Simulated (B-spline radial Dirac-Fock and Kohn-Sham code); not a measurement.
Energy-loss ionisation edge M2 of Ga

System: the free gallium atom, [Ar] 3d10 4s2 4p1. Calculated with an atomic code on a B-spline grid, using the first Born approximation with generalised oscillator strengths from a Dirac-Hartree-Slater potential (longitudinal and transverse terms; continuum final states only, so no white lines or fine structure). The edge is taken at 103.5 eV (tabulated value).

Generalised oscillator strength df/dE of the whole subshell in 10⁻³ per eV, against momentum transfer:

| q (1/a₀) | 80 eV above | 125 eV above | 150 eV above | 200 eV above |
| --- | --- | --- | --- | --- |
| 0.0400 | 1.91 | 2.05 | 2.02 | 1.84 |
| 0.0695 | 1.91 | 2.05 | 2.02 | 1.84 |
| 0.121 | 1.92 | 2.06 | 2.02 | 1.85 |
| 0.210 | 1.95 | 2.08 | 2.04 | 1.85 |
| 0.365 | 2.03 | 2.13 | 2.08 | 1.87 |
| 0.634 | 2.26 | 2.30 | 2.20 | 1.93 |
| 1.10 | 2.84 | 2.77 | 2.57 | 2.13 |
| 1.91 | 3.69 | 3.82 | 3.55 | 2.83 |
| 3.33 | 2.78 | 3.70 | 3.99 | 4.02 |
| 5.78 | 0.524 | 0.775 | 0.947 | 1.32 |
| 10.0 | 0.0247 | 0.0331 | 0.0389 | 0.0528 |
| 17.5 | 0.000538 | 0.000677 | 0.000758 | 0.000920 |
| 30.3 | 4.07e-05 | 5.11e-05 | 5.72e-05 | 6.92e-05 |

As q goes to zero the values tend to the optical oscillator strength. At 200 eV above the edge the largest value on this grid is at q = 3.33 per a₀; a free electron at rest would take up the loss of 304 eV at q = 4.72 per a₀, where the Bethe ridge forms once the loss is well above the edge energy.
